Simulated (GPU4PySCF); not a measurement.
Al2(mu-NH2)2(OMe)4 (C4H16Al2N2O4), SMILES C[O][Al]([NH2])[O]C.C[O][Al]([NH2])[O]C (of the two monomers; the molecule is their bridged dimer), neutral, multiplicity 1.

Coordinates come from a B3LYP-D3(BJ)/def2-TZVP optimisation. The isomer is the one that the SMILES or the coordinates give; other isomers of the formula were not compared. The values are those of a single conformer.

Vertical ionisation energy (IE) and electron affinity (EA) in eV. Rows of orbital energies are one-electron estimates. Where ΔSCF, EOM or ADC give a negative EA the extra electron is unbound and the value depends on the basis.

```
level                                                         IE          EA
----------------------------------------------------  ----------  ----------
−ε(HOMO), −ε(LUMO), CAM-B3LYP/def2-TZVPD (GPU4PySCF)        8.86       -0.22
−ε(HOMO), −ε(LUMO), PBE/def2-TZVPD (GPU4PySCF)        (withheld)  (withheld)
```

### Question
What belongs in the gaps? (The exact figures need the calculation; the answer reports its results.)

### Answer

- −ε(HOMO), −ε(LUMO), PBE/def2-TZVPD (GPU4PySCF), IE: 5.87
- −ε(HOMO), −ε(LUMO), PBE/def2-TZVPD (GPU4PySCF), EA: 1.07
